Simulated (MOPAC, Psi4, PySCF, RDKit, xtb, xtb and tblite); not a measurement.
Two geometries of SMILES COC([SiH2]CCC)=O, relaxed at GFN2-xTB with one dihedral held; other torsions can differ between them too.

Structure A

```
20

C      0.0569    -1.7535    -0.4552
C     -0.8288    -0.5823    -0.8623
C     -0.8616     0.5132     0.2228
Si    -0.2285     2.2077    -0.3767
C      1.5462     1.9017    -1.0376
O      2.5762     1.9895    -0.4157
O      1.5008     1.5214    -2.3223
C      2.7388     1.2024    -2.9479
H     -0.3077    -2.2105     0.4627
H      1.0780    -1.4153    -0.2880
H      0.0713    -2.5136    -1.2340
H     -0.4606    -0.1783    -1.8077
H     -1.8411    -0.9479    -1.0453
H     -0.2587     0.1899     1.0738
H     -1.8768     0.6250     0.6050
H     -1.0229     2.7047    -1.5020
H     -0.1500     3.1654     0.7262
H      3.2172     0.3684    -2.4304
H      3.4078     2.0644    -2.9169
H      2.5062     0.9333    -3.9748
```

Structure B

```
20

C      0.0506    -1.7545    -0.4207
C     -0.7875    -0.5726    -0.8912
C     -0.8956     0.5109     0.1981
Si     0.1862     2.0420    -0.1452
C      1.9534     1.3874    -0.5047
O      2.8347     1.1977     0.2970
O      2.0742     1.1081    -1.8099
C      3.3038     0.5490    -2.2592
H     -0.4084    -2.2290     0.4442
H      1.0485    -1.4233    -0.1380
H      0.1465    -2.4981    -1.2094
H     -0.3510    -0.1611    -1.8033
H     -1.7860    -0.9347    -1.1480
H     -0.6401     0.0739     1.1645
H     -1.9324     0.8409     0.2839
H     -0.2588     2.7337    -1.3569
H      0.2456     2.9230     1.0211
H      3.7177    -0.1061    -1.4900
H      4.0183     1.3471    -2.4698
H      3.0848    -0.0096    -3.1664
```

Question: Which is lower in energy at the level PBE0-D3(BJ)/def2-SVP // GFN2-xTB (Psi4), and by how much?

Answer: B is lower, by 0.31 kcal/mol (dihedral C1–C2–C3–Si4: 120° in A, 105° in B).

E(B) − E(A) in kcal/mol at the other levels, on the same two geometries: GFN2-xTB (xtb and tblite) -0.62; MMFF94 // GFN2-xTB (RDKit) -0.25; PBE0/def2-SVP // GFN2-xTB (Psi4) -0.09; PBE/def2-SVP // GFN2-xTB (Psi4) -0.13; PBE-D3(BJ)/def2-SVP // GFN2-xTB (Psi4) -0.36; UFF // GFN2-xTB (RDKit) 0.76; PM3, restricted, heats of formation // GFN2-xTB (MOPAC) 0.58; PM7, restricted, heats of formation // GFN2-xTB (MOPAC) 0.13; GFN1-xTB // GFN2-xTB (xtb) -0.34; restricted B3LYP/6-31G*, spherical d, density fitting // GFN2-xTB (PySCF) 0.09; restricted MP2 (frozen core)/6-31G*, spherical d // GFN2-xTB (PySCF) -0.11.
